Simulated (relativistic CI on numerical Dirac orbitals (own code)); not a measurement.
**Forbidden transitions in Th¹⁰⁺**

Computed by Dirac-Coulomb-Breit CI, KLI orbitals optimised for each configuration, a model potential for QED, unscaled Slater integrals (own radial code, finite nucleus).

CI space (outside the closed core [Xe] 4f14): 5d10 6s2, 5d10 6s 6p, 5d10 6s 6d, 5d10 6s 5f, 5d10 6s 6f, 5d9 6s2 5f, 5d10 6p 6d, 5d10 6s 6g, 5d10 6s 7s, 5d10 5f 6d, 5d9 6s2 6p, 5d10 6s 7p, 5d9 6s2 5g, 5d10 5g 6p, 5d10 6s 5g, 5d10 6s 7d, 5d10 5f 5g, 5d10 6s 8s, 5d10 6p 6g, 5d10 6s 8p, 5d10 6p2, 5d9 5f 6p2, 5d10 5f2, 5d9 5f3, 5d10 5f 6p, 5d9 5f2 6p, 5d10 6d2, 5d9 5f 6d2, 5d10 6f2, 5d9 5f 6f2, 5d10 5g2, 5d9 5f 5g2. Double excitations out of closed p, d and f shells are left out; levels of such configurations are missing from the list, as are those of other unlisted configurations, and high levels can miss mixing partners. Some configurations lack a partner that the ground configuration has and come out too high, among them 5d9 6s2 6p, 5d9 6s2 5g.

```tsv
λ vac (Å)	Lower	Upper	Type	A (s⁻¹)	E lower (cm⁻¹)	E upper (cm⁻¹)
171.12	5d10 5f2 3H_6 [38]	5d9 5f2 6p 3L°_9 [326]	E3	1.66e+01	614155	1198546
172.86	5d10 5f2 3H_6 [38]	5d9 5f2 6p 5L°_8 [308]	M2	2.36e+01	614155	1192644
213.32	5d9 6s2 5f 3H°_6 [76]	5d9 5f2 6p 3K°_8 [378]	E2	6.36e+02	745566	1214354
214.46	5d9 6s2 5f 3H°_6 [76]	5d9 5f2 6p 3K°_8 [369]	E2	1.05e+04	745566	1211853
221.99	5d9 6s2 5f 3H°_6 [76]	5d9 5f2 6p 5I°_8 [319]	E2	3.38e+03	745566	1196027
223.67	5d9 6s2 5f 3H°_6 [76]	5d9 5f2 6p 5L°_8 [308]	E2	7.07e+01	745566	1192644
234.08	5d10 5f 6d 3H°_6 [106]	5d9 5f2 6p 3K°_8 [378]	E2	7.93e+02	787143	1214354
244.57	5d10 5f 6d 3H°_6 [106]	5d9 5f2 6p 5I°_8 [319]	E2	1.01e+02	787143	1196027
245.43	5d9 6s2 5f 3H°_6 [76]	5d9 5f 6p2 3K°_8 [232]	E2	1.85e+04	745566	1153018
273.32	5d10 5f 6d 3H°_6 [106]	5d9 5f 6p2 3K°_8 [232]	E2	7.10e+02	787143	1153018
354.59	5d10 5f 6d 3H°_6 [106]	5d10 5f 5g 3K°_8 [170]	E2	1.17e+06	787143	1069159
593.72	5d10 6s 6p 3P°_1 [3]	5d10 6s 5f 1F°_3 [9]	E2	9.83e+02	138494	306925
611.94	5d10 5f 6p 3G_4 [16]	5d10 5f2 1I_6 [45]	E2	4.88e+03	469025	632440
613.19	5d10 6s 6p 3P°_0 [2]	5d10 6s 5f 3F°_2 [6]	E2	5.38e+03	128007	291088
647.93	5d10 6s 6p 3P°_1 [3]	5d10 6s 5f 3F°_3 [7]	E2	5.63e+03	138494	292833
655.33	5d10 6s 6p 3P°_1 [3]	5d10 6s 5f 3F°_2 [6]	E2	3.16e+03	138494	291088
689.04	5d10 5f 6p 3G_4 [16]	5d10 5f2 3H_6 [38]	E2	1.14e+03	469025	614155
694.69	5d9 5f 6p2 3H°_6 [172]	5d9 5f2 6p 3K°_8 [378]	E2	2.51e+02	1070405	1214354
696.70	5d10 5f 6p 3D_3 [15]	5d10 5f2 3H_5 [36]	E2	1.39e+03	466311	609844
706.97	5d9 5f 6p2 3H°_6 [172]	5d9 5f2 6p 3K°_8 [369]	E2	3.17e+03	1070405	1211853
710.13	5d10 5f 6p 3G_4 [16]	5d10 5f2 3H_5 [36]	E2	3.40e+03	469025	609844
796.03	5d9 5f 6p2 3H°_6 [172]	5d9 5f2 6p 5I°_8 [319]	E2	6.65e+02	1070405	1196027
1078.8	5d10 6s 6p 3P°_0 [2]	5d10 6s 6p 3P°_2 [4]	E2	4.77e+02	128007	220701
1216.5	5d10 6s 6p 3P°_1 [3]	5d10 6s 6p 3P°_2 [4]	E2	4.87e+02	138494	220701
1216.5	5d10 6s 6p 3P°_1 [3]	5d10 6s 6p 3P°_2 [4]	M1	5.80e+03	138494	220701
1320.2	5d10 6s 6p 3P°_2 [4]	5d10 6s 5f 3F°_4 [8]	E2	2.63e+02	220701	296446
1377.5	5d10 5f 6p 1G_4 [28]	5d10 5f2 1I_6 [45]	E2	2.84e+02	559846	632440
1541.5	5d10 5f 6p 3F_4 [24]	5d10 5f2 3H_6 [38]	E2	9.52e+01	549282	614155
1651.3	5d10 6s 6p 1P°_1 [5]	5d10 6s 5f 1F°_3 [9]	E2	7.45e+01	246365	306925
1660.9	5d10 5f 6p 3G_5 [25]	5d10 5f2 3H_6 [38]	E2	7.91e+01	553948	614155
```

Terms are leading LS components. Brackets give the number of a level in order of energy, since labels repeat. The list gives strong lines, with weight on those to low levels, among the lowest 400 of 5418 levels, so that lines to higher ones, which can be the strongest, are missing. Levels whose partners in the same complex of configurations lie outside the list can be far off, and so can their lines. Rates are taken at the computed energies, electric ones in the length gauge.

At this charge transitions that keep the count of f electrons are usually good to a few per cent. Levels and lines within the n = 5 or 6 shells can be off by up to 10 % or somewhat more, and those that change n by about 2 %, since core polarisation is missing. Levels that differ in their count of f electrons can be misplaced by several ten thousand cm⁻¹, since the correlation energy of f electrons is missing or only estimated; rates across such gaps can be off by orders of magnitude.

LS names give the leading component of a level, which can be under half, so a name can repeat, a term be missing and a line seem to break the LS rules.

Time and hardware: the run behind this took 11 s (wall time) on one thread of Arm Neoverse V2. The host was shared with other jobs, which can slow a run.
